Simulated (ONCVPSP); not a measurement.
revPBE ONCV dataset for Cm, non-relativistic all-electron reference.

curium, optimised norm-conserving Vanderbilt (ONCV), made with ONCVPSP 4.0.1 (revPBE, non-relativistic). Core [Xe] 4f14 5d10, reference 5f7 6s2 6p6 6d1 7s2. Waves: 6s+7s: rc 2.25 bohr, ncon 4, nbas 7, qcut 4.1 1/bohr, 2 projectors; 6p: rc 1.80 bohr, ncon 5, nbas 9, qcut 4.6 1/bohr, 2 projectors, debl 1.1 Ha; 6d: rc 4.00 bohr, ncon 4, nbas 8, qcut 4.7 1/bohr, 1 projector; 5f: rc 1.15 bohr, ncon 4, nbas 8, qcut 11 1/bohr, 2 projectors, debl 2.1 Ha. Local part: polynomial inside 0.90 bohr (lpopt 5, dvloc0 1 Ha). Core correction: polynomial model core, fcfact 0.4.

Poles of the logarithmic derivatives, all-electron (AE) and pseudo (PS). s: poles at -1.0, 4.6 (AE) and -1.0, 1.3, 4.8 (PS) Ha. p: poles at 1.2 (AE) and 1.2 (PS) Ha. d: poles at -0.0, 1.3, 3.5 (AE) and -0.0, 1.3, 3.3 (PS) Ha. f: poles at 2.4 (AE) and 2.4 (PS) Ha. Test radii: s 2.29, p 1.82, d 4.06, f 1.16 bohr.

* Cutoffs needed: 70 Ha and 192 Ha (the cutoffs (Ha) at which the residual kinetic energy of the hardest occupied pseudo-wave falls to 1 and 0.1 mHa per electron)
* Ghost test: ghosts flagged at negative energy: s at -541.5 eV, p at -238.5 eV, d at -107.1 eV; GHOST(+) flagged for s at 33.9 eV; a true bound ghost makes a file unfit for plane-wave use
* Largest excitation error: +6.8 meV (all-electron minus pseudo) for 5f7 6s2 6p6 6d0 7s0, out of 4 test configurations
* rms error of d²Exc/dni dnj: 4.51 mHa without and 0.95 mHa with the model core

Time and hardware: the ONCVPSP run behind this took 5 s of wall time on one thread (processor not recorded).
